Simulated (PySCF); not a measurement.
**Peak assignment**

Atoms are numbered as in `[N:1]#[C:2][C@@H:3]1[CH2:4][CH2:5][NH:6][SiH2:7]/[C:8]1=[CH:9]/[F:10]`. Each H is labelled by its parent atom. Ha(C4), Ha(C5), Ha(Si7) are cis to C2 on the ring; Hb(C4), Hb(C5), Hb(Si7) are trans to C2 on the ring.

Theoretical values (PySCF): geometry from GFN2-xTB, shieldings: GIAO PBE0/pcSseg-1. Isolated molecule, no relativistic terms, a single conformation.

Shifts are taken against calculated references (same method and geometry level): ¹³C (186.93 ppm), ¹H (31.72 ppm) vs TMS.

Q: Assign these signals to the numbered atoms. ¹³C{¹H} NMR (computed): δ 160.5 (CH), 123.5 (C), 113.8 (C), 42.4 (CH2), 35.9 (CH2), 25.6 (CH).

A: 
160.5 → C9, alkene CH: the olefinic region
123.5 → C2, nitrile carbon: C≡N carbons fall here, among the sp2 signals but without a proton
113.8 → C8, fully substituted alkene carbon: as expected for a trigonal carbon in a double bond
42.4 → C5, sp3 CH2 bonded to N: deshielded by the electronegative neighbour
35.9 → C4, sp3 CH2 in a ring: a saturated carbon with 2 carbon neighbours and no heteroatom attached
25.6 → C3, allylic sp3 CH: saturated and bonded to C and H only

Q: Assign these signals to the numbered atoms. ¹H NMR (600 MHz, computed): δ 6.76 (m, 1H), 5.49 (m, 1H), 4.83 (m, 1H), 4.27 (m, 1H), 3.94 (m, 1H), 3.13 (m, 1H), 1.89 (m, 1H), 1.76 (m, 1H), 0.29 (br s, 1H).

A: 
| δ (ppm) | atoms | environment | reason |
| --- | --- | --- | --- |
| 6.76 | H(C9) | hydrogen on an alkene CH | attached to an sp2 carbon and in the plane of the double bond |
| 5.49 | Ha(Si7) | hydrogen on a silicon bonded to C, N, in a 6-membered ring | – |
| 4.83 | Hb(Si7) | hydrogen on a silicon bonded to C, N, in a 6-membered ring | – |
| 4.27 | H(C3) | hydrogen on an allylic sp3 CH | – |
| 3.94 | Ha(C5) | hydrogen on an sp3 CH2 bonded to N | its carbon carries N, an electronegative neighbour |
| 3.13 | Hb(C5) | hydrogen on an sp3 CH2 bonded to N | – |
| 1.89 | Ha(C4) | hydrogen on an sp3 CH2 in a ring | – |
| 1.76 | Hb(C4) | hydrogen on an sp3 CH2 in a ring | – |
| 0.29 | H(N6) | hydrogen on a nitrogen bonded to C, Si, in a 6-membered ring | exchangeable; this is the value without hydrogen bonding to other molecules |

OH/NH shifts are gas-phase values; hydrogen bonding in solution moves them, usually downfield. Splittings by ¹⁹F in the carbon and heteronuclear signals aren't shown, as no couplings were computed. Shifts are as computed. Against solution values, carbons near 30 ppm lie about +3 ppm off and those near 130 ppm about +5 ppm. Of 1309 compounds with measured shifts, 239 miss one by over three times the rms of a fit or turn the order of signals round; such compounds aren't used in these exercises. No couplings were computed; multiplicities are counted from neighbouring protons, with m where these are inequivalent, close in shift, in a saturated or five-membered ring or joined by F or P, and br s for small geminal =CH2 splittings.

Cost: the PBE0/pcSseg-1 NMR shielding run behind this (19 atoms in its input) took 86 s (wall time) on one thread of Arm Neoverse N1, with a peak memory of 1.1 GiB. The host was shared with other jobs, which can slow a run.
